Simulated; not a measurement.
The protactinium ion Pa31+, configuration [Kr] 4d10 4f14.

All-electron calculation, non-relativistic Kohn-Sham, LDA (Slater exchange, Perdew-Wang correlation), spin-unpolarised, spherical densities, point nucleus; relativity is left out, which matters for an element this heavy. Program: a radial shooting solver on a logarithmic mesh with Libxc functionals.

Energy parts (eV):
part                       energy
total                  -668659.61
kinetic                 668507.61
electron-nucleus      -1531701.22
Hartree                 204971.51
exchange-correlation    -10437.51

Orbitals (lengths in bohr, moments of r in powers of bohr; r(90%) holds 90 % of the orbital's charge):
[
 {"orbital": "1s", "occ.": "2", "eigenvalue (eV)": "-99035.42", "r(90%)": "0.0295", "<r^2>": "0.0003692", "<r>": "0.01663", "<1/r>": "90.40"},
 {"orbital": "2s", "occ.": "2", "eigenvalue (eV)": "-17861.38", "r(90%)": "0.106", "<r^2>": "0.005670", "<r>": "0.06958", "<1/r>": "21.43"},
 {"orbital": "2p", "occ.": "6", "eigenvalue (eV)": "-17309.80", "r(90%)": "0.0945", "<r^2>": "0.004162", "<r>": "0.05867", "<1/r>": "21.48"},
 {"orbital": "3s", "occ.": "2", "eigenvalue (eV)": "-5117.634", "r(90%)": "0.252", "<r^2>": "0.03415", "<r>": "0.1732", "<1/r>": "8.440"},
 {"orbital": "3p", "occ.": "6", "eigenvalue (eV)": "-4847.837", "r(90%)": "0.244", "<r^2>": "0.03114", "<r>": "0.1642", "<1/r>": "8.408"},
 {"orbital": "3d", "occ.": "10", "eigenvalue (eV)": "-4343.215", "r(90%)": "0.219", "<r^2>": "0.02355", "<r>": "0.1423", "<1/r>": "8.360"},
 {"orbital": "4s", "occ.": "2", "eigenvalue (eV)": "-1890.860", "r(90%)": "0.520", "<r^2>": "0.1508", "<r>": "0.3664", "<1/r>": "3.859"},
 {"orbital": "4p", "occ.": "6", "eigenvalue (eV)": "-1766.256", "r(90%)": "0.524", "<r^2>": "0.1507", "<r>": "0.3652", "<1/r>": "3.789"},
 {"orbital": "4d", "occ.": "10", "eigenvalue (eV)": "-1534.089", "r(90%)": "0.528", "<r^2>": "0.1480", "<r>": "0.3596", "<1/r>": "3.651"},
 {"orbital": "4f", "occ.": "14", "eigenvalue (eV)": "-1213.546", "r(90%)": "0.522", "<r^2>": "0.1349", "<r>": "0.3418", "<1/r>": "3.436"}
]

The highest occupied level is 4f at -1213.5 eV. For comparison, the ionisation energy in NIST's Atomic Spectra Database is 1150 eV (theoretical). In exact Kohn-Sham theory the highest level is minus the ionisation energy, but local and semilocal functionals leave it too shallow, through self-interaction and a potential that decays too fast; potentials with the right tail come closer. Summed over all electrons, <r^2> = 5.103 bohr^2, which gives a Langevin (diamagnetic) susceptibility term of -4.04 x 10^-6 cm^3/mol. The density falls to 0.001 e/bohr^3 at r = 1.13 bohr. Virial ratio -V/T = 2.00023. The electron density at the nucleus is 5.422e+05 e/bohr^3.

The calculation behind this took 0.08 s of wall time on one thread (processor not recorded).
